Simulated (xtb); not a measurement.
HSe, charge -1, singlet, at a GFN2-xTB geometry (a state made from the parent by changing its charge); GFN1-xTB (xtb).

The xtb input:
```
$ xtb mol.xyz --gfn 1 --chrg -1 --hess --json

# file mol.xyz
2

Se    -0.00000000    -0.00000000    -0.03928507
H      0.00000000     0.00000000     1.33569224
```

**Question.** Write the output that xtb gives for this input, abridged.

**Answer.** 
```
   ID    Z sym.   atoms
    1   34 Se     1
    2    1 H      2

           -------------------------------------------------
          |                Calculation Setup                |
           -------------------------------------------------

           -------------------------------------------------
          |                 G F N 1 - x T B                 |
           -------------------------------------------------

          ...................................................
          :                      SETUP                      :
          :.................................................:
          :  # basis functions                  12          :
          :  # atomic orbitals                  11          :
          :  # shells                            5          :
          :  # electrons                         8          :
          :  # halogen bonds                     0          :
          :  max. iterations                   250          :
          :  Hamiltonian                  GFN1-xTB          :
          :  restarted?                      false          :
          :  GBSA solvation                  false          :
          :  PC potential                    false          :
          :  electronic temp.          300.0000000     K    :
          :  accuracy                    1.0000000          :
          :  -> integral cutoff          0.2500000E+02      :
          :  -> integral neglect         0.1000000E-07      :
          :  -> SCF convergence          0.1000000E-05 Eh   :
          :  -> wf. convergence          0.2000000E-04 e    :
          :  Broyden damping             0.4000000          :
          :  net charge                         -1          :
          :  unpaired electrons                  0          :
          ...................................................

 iter      E             dE          RMSdq      gap      omega  full diag
   1     -4.0152881 -0.401529E+01  0.394E+00    5.90       0.0  T
   2     -4.0170009 -0.171286E-02  0.245E+00    6.26       1.0  T
   3     -4.0174469 -0.445959E-03  0.514E-01    6.61       1.0  T
   4     -4.0174854 -0.384944E-04  0.130E-02    6.54       5.5  T
   5     -4.0174854 -0.363385E-08  0.145E-04    6.54     488.8  T
   6     -4.0174854  0.773603E-12  0.795E-05    6.54     889.6  T

   *** convergence criteria satisfied after 6 iterations ***

         :::::::::::::::::::::::::::::::::::::::::::::::::::::
[...]
         :: total energy              -4.005242286353 Eh    ::
[...]
          :  imag. cutoff                  -20.0000000 cm⁻¹ :
          :.................................................:

    mode    ω/cm⁻¹     T·S(HO)/kcal·mol⁻¹    T·S(FR)/kcal·mol⁻¹   T·S(vib)
   ------------------------------------------------------------------------
   ------------------------------------------------------------------------

   temp. (K)  partition function   enthalpy   heat capacity  entropy
                                   cal/mol     cal/K/mol   cal/K/mol   J/K/mol
 298.15  VIB   1.00                    0.018      0.001      0.000
         ROT   23.1                  592.502      1.987      8.229
         INT   23.1                  592.519      1.988      8.230
         TR   0.692E+27             1481.254      4.968     39.034
         TOT                        2073.7731     6.9562    47.2634   197.7502

       T/K    H(0)-H(T)+PV         H(T)/Eh          T*S/Eh         G(T)/Eh
   ------------------------------------------------------------------------
    298.15    0.330477E-02    0.943616E-02    0.224564E-01   -0.130202E-01
   ------------------------------------------------------------------------

         :::::::::::::::::::::::::::::::::::::::::::::::::::::
         ::                  THERMODYNAMIC                  ::
         :::::::::::::::::::::::::::::::::::::::::::::::::::::
         :: total free energy          -4.018262506657 Eh   ::
         ::.................................................::
         :: total energy               -4.005242286354 Eh   ::
         :: zero point energy           0.006131392450 Eh   ::
         :: G(RRHO) w/o ZPVE           -0.019151612753 Eh   ::
         :: G(RRHO) contrib.           -0.013020220303 Eh   ::
         :::::::::::::::::::::::::::::::::::::::::::::::::::::

           -------------------------------------------------
          | TOTAL ENERGY               -4.005242286354 Eh   |
          | TOTAL ENTHALPY             -3.995806126111 Eh   |
          | TOTAL FREE ENERGY          -4.018262506657 Eh   |
          | GRADIENT NORM               0.050608686891 Eh/α |
          | HOMO-LUMO GAP               6.541221018517 eV   |
           -------------------------------------------------
########################################################################
[WARNING] Runtime exception occurred
-1- hessian_numhess: Hessian on incompletely optimized geometry!
########################################################################

normal termination of xtb
```
